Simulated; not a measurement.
The copper ion Cu3+, configuration [Ar] 3d8.

Method: scalar-relativistic Kohn-Sham, exchange-only B88, spin-polarised, spherical densities, point nucleus; open shells are filled with parallel spins first; computed with a radial shooting solver on a logarithmic mesh with Libxc functionals.

Energy parts (hartree):
total: -1651.46341
kinetic: 1677.28870
electron-nucleus: -3935.00623
Hartree: 671.57437
exchange: -65.32025

Orbitals (lengths in bohr, moments of r in powers of bohr; r(max) is where P^2 peaks):
[
 {"orbital": "1s up", "occ.": "1", "eigenvalue (hartree)": "-327.0379", "<r^2>": "0.003656", "<1/r>": "29.16", "<r^4>": "0.00003437", "r(max)": "0.03411"},
 {"orbital": "1s down", "occ.": "1", "eigenvalue (hartree)": "-327.0379", "<r^2>": "0.003656", "<1/r>": "29.16", "<r^4>": "0.00003437", "r(max)": "0.03411"},
 {"orbital": "2s up", "occ.": "1", "eigenvalue (hartree)": "-40.76518", "<r^2>": "0.06534", "<1/r>": "6.324", "<r^4>": "0.007422", "r(max)": "0.1967"},
 {"orbital": "2s down", "occ.": "1", "eigenvalue (hartree)": "-40.71533", "<r^2>": "0.06523", "<1/r>": "6.330", "<r^4>": "0.007396", "r(max)": "0.1966"},
 {"orbital": "2p up", "occ.": "3", "eigenvalue (hartree)": "-35.41795", "<r^2>": "0.05233", "<1/r>": "6.208", "<r^4>": "0.005537", "r(max)": "0.1582"},
 {"orbital": "2p down", "occ.": "3", "eigenvalue (hartree)": "-35.38044", "<r^2>": "0.05222", "<1/r>": "6.213", "<r^4>": "0.005511", "r(max)": "0.1581"},
 {"orbital": "3s up", "occ.": "1", "eigenvalue (hartree)": "-5.89644", "<r^2>": "0.5732", "<1/r>": "2.017", "<r^4>": "0.5308", "r(max)": "0.6112"},
 {"orbital": "3s down", "occ.": "1", "eigenvalue (hartree)": "-5.79758", "<r^2>": "0.5758", "<1/r>": "2.012", "<r^4>": "0.5368", "r(max)": "0.6117"},
 {"orbital": "3p up", "occ.": "3", "eigenvalue (hartree)": "-4.32299", "<r^2>": "0.6371", "<1/r>": "1.872", "<r^4>": "0.7056", "r(max)": "0.6159"},
 {"orbital": "3p down", "occ.": "3", "eigenvalue (hartree)": "-4.22607", "<r^2>": "0.6419", "<1/r>": "1.865", "<r^4>": "0.7190", "r(max)": "0.6167"},
 {"orbital": "3d up", "occ.": "5", "eigenvalue (hartree)": "-1.79386", "<r^2>": "0.9261", "<1/r>": "1.534", "<r^4>": "2.012", "r(max)": "0.5852"},
 {"orbital": "3d down", "occ.": "3", "eigenvalue (hartree)": "-1.70186", "<r^2>": "0.9622", "<1/r>": "1.517", "<r^4>": "2.209", "r(max)": "0.5887"},
 {"orbital": "4s up", "occ.": "0", "eigenvalue (hartree)": "-1.25475", "<r^2>": "4.821", "<1/r>": "0.6373", "<r^4>": "35.20", "r(max)": "1.818"},
 {"orbital": "4s down", "occ.": "0", "eigenvalue (hartree)": "-1.22496", "<r^2>": "4.958", "<1/r>": "0.6269", "<r^4>": "37.29", "r(max)": "1.839"},
 {"orbital": "4p up", "occ.": "0", "eigenvalue (hartree)": "-0.94388", "<r^2>": "6.540", "<1/r>": "0.5430", "<r^4>": "65.89", "r(max)": "2.094"},
 {"orbital": "4p down", "occ.": "0", "eigenvalue (hartree)": "-0.92176", "<r^2>": "6.766", "<1/r>": "0.5323", "<r^4>": "70.53", "r(max)": "2.128"}
]

The highest occupied level is 3d down at -46.310 eV. The density falls to 0.001 e/bohr^3 at r = 2.66 bohr. Spin moment in Bohr magnetons: 2. Summed over all electrons, <r^2> = 12.95 bohr^2, which gives a Langevin (diamagnetic) susceptibility term of -10.3 x 10^-6 cm^3/mol.

Cost: the calculation behind this took 0.21 s on one thread (processor not recorded).
